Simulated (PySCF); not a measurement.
Positional isomers: propene cyano+silyl. Isolated molecules, 0 K electronic values unless said otherwise. One relaxed conformer stands for each flexible species; it need not be the lowest. Strings in code marks are SMILES.

The S1 excitation (TDA) from two functionals at the same geometries (B3LYP-D3(BJ)/def2-TZVP), both in PySCF: PBE-D3(BJ)/def2-TZVP and B3LYP-D3(BJ)/def2-TZVP. B3LYP has the VWN-RPA correlation part, as in Gaussian. Excitations are Tamm–Dancoff values on a coarser integration grid. The basis has no diffuse functions, so Rydberg states are missing or too high.

| species | PBE-D3(BJ)/def2-TZVP (eV) |
|---|---|
| `N#CC(C[SiH3])=C` | 5.84 |
| `C/C(C#N)=C/[SiH3]` | 5.58 |
| `C/C([SiH3])=C/C#N` | 5.45 |
| `C/C([SiH3])=C\C#N` | 5.66 |
| `C(#N)/C=C/C[SiH3]` | 5.79 |
| `N#CC/C=C/[SiH3]` | 6.16 |

What does B3LYP-D3(BJ)/def2-TZVP give for each?


- `N#CC(C[SiH3])=C`: 6.20
- `C/C(C#N)=C/[SiH3]`: 6.02
- `C/C([SiH3])=C/C#N`: 5.88
- `C/C([SiH3])=C\C#N`: 6.06
- `C(#N)/C=C/C[SiH3]`: 6.02
- `N#CC/C=C/[SiH3]`: 6.72
Over these rows, drawn at random from the members with no instability flagged (it was tested for open shells, ions and some series alone), PBE minus B3LYP-D3(BJ): mean -0.40 eV, from -0.56 eV to -0.23 eV.
